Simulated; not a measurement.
Reactions of H8N2Si2 (`N[SiH](N)[SiH3]`).

Gas-phase electronic energies from the program, PBE0-D4/def2-TZVP geometries. CCSD(T)/CBS adds triple-zeta CCSD(T) − MP2 to the extrapolated MP2 energy (def2 sets, frozen cores). This one scheme is used for every species. DFT in def2-TZVPP. B3LYP here is the variant with VWN-RPA as its local correlation; programs differ in this. Elements past krypton have def2 core potentials. For Sn outer-core shells are correlated without core-valence functions, which leaves a few kJ/mol of doubt a bond. One conformer a species, not always the lowest.

```tsv
reaction	B3LYP-D4 (kJ/mol)	ωB97M-V (kJ/mol)	CCSD(T)/CBS(def2) (kJ/mol)
`N[SiH](N)[SiH3]` + `[OH][SnH3]` → `[SiH3][O][SnH3]` + `N[SiH2]N`	-110	-115	-114
`N[SiH](N)[SiH3]` + `N=C=O` → `O=C=N[SiH3]` + `N[SiH2]N`	-93	-96	-94
`N[SiH](N)[SiH3]` + `CCB(O)O` → `CCB(O)O[SiH3]` + `N[SiH2]N`	-94	-97	-96
`N[SiH](N)[SiH3]` + `OC(F)(F)F` → `FC(F)(F)O[SiH3]` + `N[SiH2]N`	-90	-95	-92
`N[SiH](N)[SiH3]` + `O[Si]1(O)CO1` → `O[Si]1(O[SiH3])CO1` + `N[SiH2]N`	-110	-112	-111
`N[SiH](N)[SiH3]` + `C[S][AlH][OH]` → `C[S][Al]([OH])[SiH3]` + `N[SiH2]N`	-16	-16	-18
```

Largest T1 diagnostic: 0.018, for `N=C=O`.

Wall-clock times of runs on species here: PBE0-D4/def2-TZVP vibrational analysis (11 runs), 16 s to 4.5 min each. They ran on 2 to 4 threads of various AMD EPYC, Arm Neoverse and Intel Xeon processors (where recorded). Some shared hosts; development build.
